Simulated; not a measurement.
Someone proposes this structure and relaxes it. AsH2, start shape: linear.

```xyz
3

As     0.0000     0.0000     0.0000
H      0.0000     0.0000     1.4552
H      0.0000     0.0000    -1.4552
```
Charge 0, spin multiplicity 2.

Q: What does the optimisation end at, by frozen-core CCSD(T)/def2-TZVP, unrestricted?

A: After 10 energy evaluations the energy has fallen by 317.5 kJ/mol and the intended bonds are there, in a shape that is bent, 91°. The end point (C2v): minimum.

Final geometry:
Bond lengths (Å): As1–H2 1.524, As1–H3 1.524; angles (°): H2–As1–H3 91.2.

At the end point <S²> of the reference = 0.77. The run left the line of its start without a push: numerical noise or an electronic solution of lower symmetry bent it. Bonds are judged by distance (1.2 times the sum of covalent radii, 1.32 for bridging hydrogen, 1.5 where pieces are held stiffly; atoms across a flat four-ring of two O, N, S or halogen bridges, and doubly bridged s-block atoms, are not joined).
